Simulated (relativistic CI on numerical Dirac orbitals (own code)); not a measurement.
**Slater and spin-orbit integrals, Fr LXXVIII**

Method of calculation: Dirac-Coulomb-Breit CI, orbitals from a KLI potential per configuration, a model potential for QED, unscaled Slater integrals (own radial code, finite nucleus).

Slater integrals F^k, G^k are unscaled and averaged over j, outside the closed core 1s2; ζ comes from projecting the Hamiltonian with its Breit term on Σ l·s of the shell.

- 2s2 2p5 3s: ζ(2p) = 1.598e+07, G^1(2p,3s) = 186380 cm⁻¹; <r>(2p) = 0.05516, <r^2>(2p) = 0.003746, <r>(3s) = 0.1459, <r^2>(3s) = 0.02444 (bohr units).
- 2s2 2p5 3p: ζ(2p) = 1.5979e+07, F^2(2p,3p) = 481690, G^0(2p,3p) = 199170, G^2(2p,3p) = 212320, ζ(3p) = 4.4733e+06 cm⁻¹; <r>(2p) = 0.05518, <r^2>(2p) = 0.003749, <r>(3p) = 0.1446, <r^2>(3p) = 0.02435 (bohr units).
- 2s2 2p5 3d: ζ(2p) = 1.5992e+07, F^2(2p,3d) = 607940, G^1(2p,3d) = 567840, G^3(2p,3d) = 327930, ζ(3d) = 601420 cm⁻¹; <r>(2p) = 0.05517, <r^2>(2p) = 0.003749, <r>(3d) = 0.1286, <r^2>(3d) = 0.01902 (bohr units).

Averages of the first 10 configurations, taken without configuration mixing, which lowers the lowest level and can move excited configurations by several eV; other configurations of the list can lie among them:

```tsv
Configuration	Parity	States	Average energy above the lowest level (eV)
2s2 2p6	even	1	1.2
2s2 2p5 3s	odd	12	12522.4
2s2 2p5 3p	even	36	13271.6
2s2 2p5 3d	odd	60	13864.2
2s 2p6 3s	even	4	15143.4
2s 2p6 3p	odd	12	15884.8
2s 2p6 3d	even	20	16477.5
2s2 2p5 4s	odd	12	17462.0
2s2 2p5 4p	even	36	17769.5
2s2 2p5 4d	odd	60	18008.9
```

Cost: the calculation behind this took 0.46 s of wall time on one thread (processor not recorded).
